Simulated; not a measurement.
Gas-phase electronic energies from the program, PBE0-D4/def2-TZVP geometries. CCSD(T)/CBS adds triple-zeta CCSD(T) − MP2 to the extrapolated MP2 energy (def2 sets, frozen cores). This one scheme is used for every species. DFT in def2-TZVPP. B3LYP here is the variant with VWN-RPA as its local correlation; programs differ in this. Each species was taken in one conformer, which may not be the lowest. Close contacts that the SMILES don't draw, and that count in the energies: H···Al 1.98 Å in `[CH3][AlH][SiH2]S[SiH3]`.

Consider the cleavage of the Si–Al bond: `[CH3][AlH][SiH2]S[SiH3]` + HCl → `[SiH3]S[SiH2]Cl` + `[CH3][AlH2]`.

`[CH3][AlH][SiH2]S[SiH3]`:

Cartesian coordinates in Å:
```
C -1.588 -0.692 -1.587
Al -1.124 0.311 0.028
Si 0.252 -0.924 1.681
S 2.257 -0.793 0.800
Si 1.826 1.123 0.061
H -2.490 -1.286 -1.406
H -1.799 -0.033 -2.434
H -0.797 -1.387 -1.882
H -1.838 1.674 0.432
H 0.351 -0.425 3.083
H -0.002 -2.390 1.767
H 1.574 2.143 1.107
H 2.852 1.593 -0.900
H 0.528 1.086 -0.749
```

HCl:

Z-matrix (Å, degrees):
```
Cl
H 1 1.279
```

`[SiH3]S[SiH2]Cl`:

Cartesian coordinates in Å:
```
Si -0.549 1.299 0.791
S 0.083 0.863 -1.214
Si 0.645 -1.156 -0.916
Cl -0.922 -2.300 -0.237
H 0.319 0.572 1.752
H -0.401 2.764 0.961
H -1.962 0.906 0.997
H 1.715 -1.270 0.099
H 1.072 -1.677 -2.232
```

`[CH3][AlH2]`:

```xyz
7

C     0.486   -0.607    0.444
Al   -0.547    0.721   -0.543
H     1.392   -0.189    0.888
H    -0.118   -1.001    1.271
H     0.765   -1.464   -0.175
H    -0.493    2.257   -0.134
H    -1.485    0.283   -1.751
```

```
             level  ΔE (kJ/mol)  difference from CCSD(T)/CBS
            PBE-D4        -53.0                         20.8
         r2SCAN-D4        -68.6                          5.2
           PBE0-D4        -59.2                         14.6
          B3LYP-D4        -77.8                         -4.0
           ωB97X-V        -77.9                         -4.1
           ωB97M-V        -80.0                         -6.2
            B2PLYP        -84.8                        -11.0
               PBE        -58.4                         15.4
            r2SCAN        -70.5                          3.3
              PBE0        -64.3                          9.5
             B3LYP        -86.0                        -12.2
     HF/def2-TZVPP       -113.9                        -40.1
    MP2/def2-TZVPP        -80.4                         -6.6
SCS-MP2/def2-TZVPP        -85.4                        -11.6
   CCSD/def2-TZVPP        -75.6                         -1.8
CCSD(T)/def2-TZVPP        -69.8                          4.0
     HF/def2-QZVPP       -115.0                        -41.2
    MP2/def2-QZVPP        -83.1                         -9.3
SCS-MP2/def2-QZVPP        -88.2                        -14.4
      HF/CBS(def2)       -115.2                        -41.4
     MP2/CBS(def2)        -84.5                        -10.7
    CCSD/CBS(def2)        -79.7                         -5.9
       CCSD(T)/CBS        -73.8                            0
```

Largest T1 diagnostic among the species: 0.012.

The D4 term adds +8.3 kJ/mol with B3LYP and +5.1 kJ/mol with PBE0; it sums over pairs of atoms, weighted by their polarisabilities, and B3LYP, whose exchange is more repulsive, gets the larger term. In def2-TZVPP, CCSD(T) changes the Hartree–Fock value by +44.1 kJ/mol (the triples alone add +5.8 kJ/mol) and MP2 changes it by +33.5 kJ/mol.

CCSD(T)/CBS has its own doubt, a few kJ/mol and more with outer-core shells, so smaller differences from it don't rank the levels.

Wall times of runs on species here (2 to 14 atoms): PBE-D4/def2-TZVPP single point (4 runs), 0.25 to 3.6 s each on 2 to 4 threads; r2SCAN-D4/def2-TZVPP single point (4 runs), 0.6 to 7 s each on 2 to 4 threads; B3LYP-D4/def2-TZVPP single point (4 runs), 0.25 to 8.5 s each on 2 to 4 threads; PBE0-D4/def2-TZVP relaxation (4 runs), 0.65 to 62 s each on 2 to 4 threads; PBE0-D4/def2-TZVP vibrational analysis (3 runs), 1.5 s to 3.8 min each on 2 to 4 threads; CCSD(T)/def2-QZVPP single point (2 runs), 0.95 s to 6.2 min each on 2 threads. The processor was Arm Neoverse V2 (where recorded). Some hosts were shared, so the times are rough. The program was a development build.
